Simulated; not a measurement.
Reactions of `C[O][GeH2][CH3]`.

Calculated with an electronic-structure code (gas phase, PBE0-D4/def2-TZVP geometries, no zero-point term in ΔE). CBS: MP2 limit from def2 TZ/QZ plus the TZ coupled-cluster correction, frozen cores. This one scheme is used for every species. Functionals use def2-TZVPP. B3LYP here is the variant with VWN-RPA as its local correlation; programs differ in this. For Ge, Se outer-core shells are correlated without core-valence functions, which leaves a few kJ/mol of doubt a bond. Scalar relativity is left out up to krypton. Each species was taken in one conformer, which may not be the lowest.

```tsv
reaction	PBE0-D4 (eV)	ωB97M-V (eV)	B3LYP-D4 (eV)	CCSD(T)/CBS(def2) (eV)
`C[O][GeH2][CH3]` + CH₃SH → `C[S][GeH2][CH3]` + CH₃OH	-0.26	-0.17	-0.18	-0.19
`C[O][GeH2][CH3]` + `C[SeH]` → `[CH3][GeH2][Se]C` + CH₃OH	-0.39	-0.30	-0.31	-0.33
`C[O][GeH2][CH3]` + `NC(N)O` → `COC(N)N` + `C[O][GeH3]`	0.80	0.79	0.74	0.85
`C[O][GeH2][CH3]` + HCl → `C[O][GeH2][Cl]` + CH₄	-0.91	-0.91	-0.94	-0.86
`C[O][GeH2][CH3]` + `C#CO` → `C#C[O][GeH2][CH3]` + CH₃OH	-0.23	-0.22	-0.24	-0.22
`C[O][GeH2][CH3]` → CH₄ + `C[O][GeH]`	0.92	0.80	0.64	0.90
`C[O][GeH2][CH3]` → `COC` + `[GeH2]`	2.77	2.66	2.56	2.81
`C[O][GeH2][CH3]` + `F[SiH2][SeH]` → `C[O][GeH2][SeH]` + `C[SiH2]F`	-0.18	-0.17	-0.20	-0.13
`C[O][GeH2][CH3]` → `[CH3][GeH]` + CH₃OH	2.04	1.95	1.88	2.02
`C[O][GeH2][CH3]` + `C[SiH2]C[SiH2]O` → `C[SiH2][GeH2][CH3]` + `COC[SiH2]O`	1.14	1.27	1.19	1.29
```

Largest T1 diagnostic: 0.016, for `C[O][GeH]`.

Wall-clock times of runs on species here (2 to 15 atoms): PBE0-D4/def2-TZVPP single point (24 runs), 0.2 to 8.5 s each on 2 to 4 threads, plus one NVIDIA H100 GPU for 2 of the runs; PBE0-D4/def2-TZVP vibrational analysis (19 runs), 1.5 s to 7.1 min each on 2 to 4 threads. They ran on various AMD EPYC, Arm Neoverse and Intel Xeon processors (where recorded). Some hosts and some GPUs were shared, so the times are rough. The program was a development build.
